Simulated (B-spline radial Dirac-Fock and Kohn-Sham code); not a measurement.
Electron momentum distribution of Cf⁷⁺: Compton profiles

System: Cf⁷⁺ in the configuration 1s2 2s2 2p6 3s2 3p6 3d10 4s2 4p6 4d10 4f14 5s2 5p6 5d10 5f5 6s2 6p6.

Calculated with a B-spline atomic structure program, using the impulse approximation on Dirac-Fock orbitals of the configuration average with a finite nucleus. pz is in atomic units of momentum; subshell profiles are per electron, for a selection of subshells; open shells are spread over both j values by their weights.

```tsv
pz	J total	J 1s1/2	J 3p3/2	J 5d5/2	J 6p3/2
0.75	7.737	0.00670	0.0350	0.127	0.289
1.1	7.013	0.00670	0.0350	0.126	0.212
1.5	6.156	0.00669	0.0350	0.124	0.113
2.1	5.230	0.00669	0.0350	0.115	0.0347
2.9	4.345	0.00669	0.0348	0.0877	0.0235
4	3.202	0.00667	0.0344	0.0437	0.0144
5.6	2.244	0.00665	0.0331	0.0107	0.00310
7.9	1.622	0.00660	0.0292	0.00586	0.00229
11	1.019	0.00652	0.0211	0.00355	0.000596
15	0.5939	0.00637	0.0108	0.000789	0.000273
22	0.2815	0.00601	0.00253	0.000429	0.000110
30	0.1405	0.00551	0.00153	0.000250	2.18e-05
42	0.06031	0.00464	0.00123	5.92e-05	1.76e-05
59	0.02392	0.00344	0.000476	7.36e-06	7.58e-06
```

Q: What is the peak value J(0), and which subshell contributes most to it?

A: J(0) = 8.381. The 6p3/2 subshell gives the largest part, 16 %.

Mean momentum ⟨p⟩ by subshell (a.u.): 1s1/2 127, 2s1/2 44.8, 2p1/2 57.8, 2p3/2 44.5, 3s1/2 21.9, 3p1/2 26.1, 3p3/2 22.1, 3d3/2 26.5, 3d5/2 25.4, 4s1/2 11.8, 4p1/2 13.3, 4p3/2 11.7, 4d3/2 13.2, 4d5/2 12.7, 4f5/2 14.0, 4f7/2 13.8, 5s1/2 6.09, 5p1/2 6.58, 5p3/2 5.82, 5d3/2 6.01, 5d5/2 5.80, 5f5/2 5.20, 5f7/2 5.10, 6s1/2 2.87, 6p1/2 3.00, 6p3/2 2.64.
